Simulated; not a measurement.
System: GeH2SeBr, charge 0, doublet. GeH2SeBr (SMILES [GeH2][Se]Br, doublet).
B3LYP-D3(BJ)/def2-TZVP minimum from the program:
```xyz
5

Se    -0.8320    -0.4157     0.4557
Br     1.2933    -1.3206     0.0222
Ge    -0.4730     1.7636    -0.4348
H      0.0864     1.6023    -1.8756
H     -1.9279     2.3147    -0.4795
```
Charge 0, spin multiplicity 2.

Total energies in aug-cc-pVDZ, 19 correlated electrons, 42 frozen orbitals. UHF or UKS for unpaired electrons; spin-orbit terms are left out. Cores are frozen in correlated methods (noble-gas shells, and filled d and f shells in the p block). No relativity. Spin-orbit terms, left out, reach several kcal/mol for Br and I, and more for heavier atoms.

```json
[
 {"method": "HF", "program": "unnamed code", "energy (Eh)": "-7048.70123", "minus CCSDT(Q) (mEh)": "380.54"},
 {"method": "MP2", "program": "unnamed code", "energy (Eh)": "-7049.02518", "minus CCSDT(Q) (mEh)": "56.58"},
 {"method": "CCSD", "program": "unnamed code", "energy (Eh)": "-7049.06642", "minus CCSDT(Q) (mEh)": "15.35"},
 {"method": "CCSD(T)", "program": "unnamed code", "energy (Eh)": "-7049.07934", "minus CCSDT(Q) (mEh)": "2.43"},
 {"method": "CCSDT(Q)", "program": "unnamed code", "energy (Eh)": "-7049.08177", "minus CCSDT(Q) (mEh)": "0.00"}
]
```

Rough core times of the program's runs on a shared machine: CCSD(T) 2 min, CCSDT(Q) 3 h.
